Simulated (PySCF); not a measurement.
- shielding tensors at PBE0/pcSseg-1 (GIAO)
- GFN2-xTB geometry
- run in PySCF
- one computed conformer, fast rotation and ring inversion assumed for equivalent nuclei, in vacuum, relativity neglected

References, each an isolated molecule treated in the same way: 1H, 13C vs TMS. Shifts are as computed. Against solution values, carbons near 30 ppm lie about +3 ppm off and those near 130 ppm about +5 ppm. Of 1211 compounds with measured shifts, 218 miss one by over three times the rms of a fit or turn the order of signals round; such compounds aren't used in these exercises.

(1) Order these molecules by the shift of their most shielded carbon-bound hydrogen, lowest δ first.
A. CP(C(F)=C(F)F)C(F)=C(F)F
B. C=CP(C)(C)=O
C. C=CP=C(C(F)(F)F)C(F)(F)F
D. C#Cc1nn(C)nc1C

(2) Order these molecules by the shift of their most deshielded carbon, lowest δ first.
A. C=CP(C)(C)=O
B. C#Cc1nn(C)nc1C
C. CP(C(F)=C(F)F)C(F)=C(F)F
D. C=CP=C(C(F)(F)F)C(F)(F)F
E. CP1(=O)CCC1

(3) How many 13C and 1H signals does each give (equivalence by symmetry and fast rotation, but not about amide C–N or C=N bonds)? `CP(C(F)=C(F)F)C(F)=C(F)F`, `C=CP=C(C(F)(F)F)C(F)(F)F`, `CP1(=O)CCC1`, `C=CP(C)(C)=O`, `C#Cc1nn(C)nc1C`

## Answers

(1) B (1.29 ppm, hydrogen on a methyl carbon bonded to P), A (1.65 ppm, hydrogen on a methyl carbon bonded to P), D (2.55 ppm, hydrogen on a methyl carbon on an aromatic ring), C (6.85 ppm, hydrogen on a terminal =CH2 carbon).

(2) E (41.2 ppm, sp3 CH2 bonded to P), A (143.3 ppm, alkene CH), B (155.3 ppm, substituted aromatic carbon next to a ring nitrogen), C (168.6 ppm, fully substituted alkene carbon), D (175.6 ppm, carbon double-bonded to a heavier main-group atom).

(3) CP(C(F)=C(F)F)C(F)=C(F)F: 3 C, 1 H; C=CP=C(C(F)(F)F)C(F)(F)F: 5 C, 3 H; CP1(=O)CCC1: 3 C, 5 H; C=CP(C)(C)=O: 3 C, 4 H; C#Cc1nn(C)nc1C: 6 C, 3 H.

Timing: 5 timed runs behind this (PBE0/pcSseg-1 NMR shielding; inputs of 15 to 16 atoms) needed 17 s to 2.1 min of wall time each (median 48 s), on one thread of Arm Neoverse V1 (where recorded). Some hosts were shared with other jobs.
